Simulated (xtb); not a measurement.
C2H6Al2Cl4, quintet, geometry from GFN2-xTB of the parent state (such geometries of metal compounds can be far from the true shape) (a higher spin typed on purpose: for a closed-shell molecule this is an excited state); xtb 6.7.1 with GFN0-xTB.

Here is a job for xtb.
```
$ xtb mol.xyz --gfn 0 --chrg 0 --uhf 4 --json

# file mol.xyz
14

Al     1.28354974    -0.00405151    -0.04293520
Al    -1.28327650     0.00430630    -0.05042458
C      0.00687997     1.75758629    -0.39657645
H      0.87197614     2.30426671     0.01970951
H     -0.85705231     2.30989658     0.01466463
H      0.01070645     1.96950739    -1.47152813
Cl     1.90567531    -0.01135752     1.88696771
Cl     2.56716234    -0.00392659    -1.61095405
C     -0.00453054    -1.75539543    -0.40619720
H     -0.87203976    -2.30432603     0.00202799
H      0.85698869    -2.30995590     0.00707288
H     -0.00206167    -1.96144605    -1.48229355
Cl    -1.91668763     0.00108843     1.87581498
Cl    -2.55768920     0.01276038    -1.62590713
```

### Question
Write the output that xtb gives for this input, abridged.

### Answer

```
   ID    Z sym.   atoms
    1   13 Al     1, 2
    2    6 C      3, 9
    3    1 H      4-6, 10-12
    4   17 Cl     7, 8, 13, 14

           -------------------------------------------------
          |                Calculation Setup                |
           -------------------------------------------------

           -------------------------------------------------
          |                 G F N 0 - x T B                 |
           -------------------------------------------------

          ...................................................
          :                      SETUP                      :
          :.................................................:
          :  # basis functions                  80          :
          :  # atomic orbitals                  74          :
          :  # shells                           34          :
          :  # electrons                        48          :
          :  electronic temp.          300.0000000     K    :
          :  accuracy                    1.0000000          :
          :  -> integral cutoff          0.2500000E+02      :
          :  -> integral neglect         0.1000000E-07      :
          ...................................................

         :::::::::::::::::::::::::::::::::::::::::::::::::::::
         ::                     SUMMARY                     ::
         :::::::::::::::::::::::::::::::::::::::::::::::::::::
         :: total energy             -27.004082391951 Eh    ::
         :: gradient norm              0.222238881617 Eh/a0 ::
         :: HOMO-LUMO gap              0.259030003397 eV    ::
         ::.................................................::
         :: H0 energy                -27.048365989771 Eh    ::
         :: repulsion energy           0.161939429146 Eh    ::
         :: electrostat energy        -0.110858949132 Eh    ::
         :: -> Gsolv                   0.000000000000 Eh    ::
         ::    -> Gsasa                0.000000000000 Eh    ::
         ::    -> Gshift               0.000000000000 Eh    ::
         :: dispersion energy         -0.006796882195 Eh    ::
         :: short-range corr.          0.000000000000 Eh    ::
         :: add. restraining           0.000000000000 Eh    ::
         :: total charge               0.000000000000 e     ::
         :::::::::::::::::::::::::::::::::::::::::::::::::::::

           -------------------------------------------------
[...]
    10   1 H        0.933     0.153     1.369     1.830
    11   1 H        0.933     0.153     1.369     1.830
    12   1 H        0.924     0.159     1.334     1.806
    13  17 Cl       0.769    -0.207   103.510    15.551
    14  17 Cl       0.769    -0.221   103.961    15.585

 Mol. C6AA /au·bohr⁶  :       6710.426435
 Mol. C8AA /au·bohr⁸  :     329083.147431
 Mol. α(0) /au        :        135.216356

Wiberg/Mayer (AO) data.
largest (>0.10) Wiberg bond orders for each atom

 ---------------------------------------------------------------------------
     #   Z sym  total        # sym  WBO       # sym  WBO       # sym  WBO
 ---------------------------------------------------------------------------
     1  13 Al   2.928 --     7 Cl   0.800     8 Cl   0.799     2 Al   0.481
                             3 C    0.247     9 C    0.247    11 H    0.136
                             4 H    0.136
     2  13 Al   2.928 --    13 Cl   0.800    14 Cl   0.799     1 Al   0.481
                             3 C    0.247     9 C    0.247    10 H    0.136
                             5 H    0.136
     3   6 C    3.473 --     6 H    0.930     5 H    0.891     4 H    0.891
                             2 Al   0.247     1 Al   0.247
     4   1 H    1.116 --     3 C    0.891     1 Al   0.136
     5   1 H    1.116 --     3 C    0.891     2 Al   0.136
     6   1 H    0.980 --     3 C    0.930
     7  17 Cl   1.072 --     1 Al   0.800
     8  17 Cl   1.047 --     1 Al   0.799
     9   6 C    3.473 --    12 H    0.930    11 H    0.891    10 H    0.891
                             2 Al   0.247     1 Al   0.247
    10   1 H    1.116 --     9 C    0.891     2 Al   0.136
    11   1 H    1.116 --     9 C    0.891     1 Al   0.136
    12   1 H    0.980 --     9 C    0.930
    13  17 Cl   1.072 --     2 Al   0.800
    14  17 Cl   1.047 --     2 Al   0.799
 ---------------------------------------------------------------------------

Topologies differ in total number of bonds
Writing topology from bond orders to xtbtopo.mol

 dipole moment from electron density (au)
     X       Y       Z
   0.0031   0.0029  -1.0602  total (Debye):    2.695

           -------------------------------------------------
          | TOTAL ENERGY              -27.004082391951 Eh   |
          | GRADIENT NORM               0.222238881617 Eh/α |
          | HOMO-LUMO GAP               0.259030003397 eV   |
           -------------------------------------------------

normal termination of xtb
```
